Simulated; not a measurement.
Computed with an electronic-structure code on PBE0-D4/def2-TZVP structures; ΔE is electronic, products minus reactants. CCSD(T)/CBS adds triple-zeta CCSD(T) − MP2 to the extrapolated MP2 energy (def2 sets, frozen cores). Functionals use def2-TZVPP. Each species was taken in one conformer, which may not be the lowest.

Reaction (formal exchange of groups at the Si–N bond): `O/C(F)=N/[SiH3]` + `O[SiH2][AlH2]` → `O[SiH2][AlH][SiH3]` + `N=C(O)F`

`O/C(F)=N/[SiH3]`:

Z-matrix (Å, degrees):
```
Si
N 1 1.727
H 1 1.484 2 107.8
H 1 1.487 2 113.6 3 -121.2
H 1 1.484 2 107.8 3 117.7
C 2 1.240 1 130.8 3 121.3
F 6 1.329 2 126.0 1 -0.0
O 6 1.325 2 126.6 1 180.0
H 8 0.965 6 106.5 2 0.0
```

`O[SiH2][AlH2]`:

```xyz
8

O    -1.784   -0.277   -0.446
Si   -0.191   -0.699   -0.246
Al    1.057    1.250    0.587
H    -2.377   -0.958   -0.769
H    -0.071   -1.861    0.693
H     0.385   -1.199   -1.536
H     2.613    1.088    0.874
H     0.367    2.656    0.845
```

`O[SiH2][AlH][SiH3]`:

```xyz
11

O    -1.318   -0.672   -1.940
Si   -1.874    0.282   -0.699
Al   -0.240    0.427    1.146
Si    2.071   -0.308    0.716
H    -0.397   -0.573   -2.186
H    -3.163   -0.338   -0.283
H    -2.208    1.656   -1.192
H    -0.631    0.981    2.586
H     2.313   -0.546   -0.738
H     3.086    0.685    1.173
H     2.359   -1.594    1.417
```

`N=C(O)F`:

Cartesian coordinates in Å:
```
N 0.356 0.178 -0.990
C 0.048 0.100 0.218
O -0.826 -0.748 0.735
F 0.538 0.848 1.196
H 1.047 0.900 -1.160
H -1.164 -1.277 0.002
```

```csv
level,ΔE (eV)
PBE,0.22
PBE0,0.29
```

What does CCSD(T)/CBS give? (Best estimate.)

Computed: +0.43 eV. The listed levels differ from it by -0.21, -0.14 eV.

Largest T1 diagnostic among the species: 0.013.

From PBE to PBE0 (25 % exact exchange), in def2-TZVPP and without D4, ΔE moves by +0.06 eV. In def2-TZVPP, CCSD(T) changes the Hartree–Fock value by −0.22 eV (the triples alone add −0.02 eV) and MP2 changes it by −0.10 eV.

CCSD(T)/CBS has its own doubt, a few kJ/mol and more with outer-core shells, so smaller differences from it don't rank the levels.

Wall-clock times of runs on species here (6 to 11 atoms): PBE0-D4/def2-TZVPP single point (4 runs), 1.2 to 4 s each on 2 to 4 threads; PBE0-D4/def2-TZVP relaxation (4 runs), 15 s to 2.5 min each on 2 to 4 threads; CCSD(T)/def2-TZVPP single point (4 runs), 21 s to 2.1 min each on 2 to 4 threads; PBE0-D4/def2-TZVP vibrational analysis (3 runs), 36 s to 2.1 min each on 2 threads. They ran on various AMD EPYC and Arm Neoverse processors. The hosts were shared, so the times are rough. The program was a development build.
